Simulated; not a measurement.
Q: The dubnium ion Db5+, configuration [Hg] 5f14 6p5 6d1 (not the ground configuration). Calculated with a radial shooting solver on a logarithmic mesh with Libxc functionals: Dirac Kohn-Sham, BLYP, spin-unpolarised, spherical densities, point nucleus; open shells are shared between the two j in proportion to 2j + 1.

Spin-orbit splittings of the eigenvalues, e(l+1/2) - e(l-1/2), with zeta = 2 splitting/(2l+1) and mean radii in bohr:

| shell | occ. | splitting (eV) | zeta (eV) | <r> j=l-1/2 | <r> j=l+1/2 |
|---|---|---|---|---|---|
| 2p | 6 | 7595 | 5064 | 0.03589 | 0.04810 |
| 3p | 6 | 1810 | 1207 | 0.1110 | 0.1328 |
| 3d | 10 | 331.9 | 132.8 | 0.1136 | 0.1197 |
| 4p | 6 | 502.0 | 334.7 | 0.2530 | 0.2937 |
| 4d | 10 | 85.88 | 34.35 | 0.2862 | 0.2974 |
| 4f | 14 | 24.52 | 7.007 | 0.2782 | 0.2835 |
| 5p | 6 | 135.8 | 90.56 | 0.5281 | 0.6119 |
| 5d | 10 | ? | ? | 0.6596 | 0.6869 |
| 5f | 14 | 3.405 | 0.9728 | 0.8736 | 0.8965 |
| 6p | 5 | 24.33 | 16.22 | 1.196 | 1.423 |
| 6d | 1 | 2.188 | 0.8750 | 1.813 | 1.891 |
| 7p | 0 | 5.228 | 3.486 | 2.662 | 3.013 |

Estimate the 5d splitting.

A: 19.71 eV (zeta = 7.886 eV).

Timing: the run behind this needed 0.24 s (wall time) on one thread (processor not recorded).
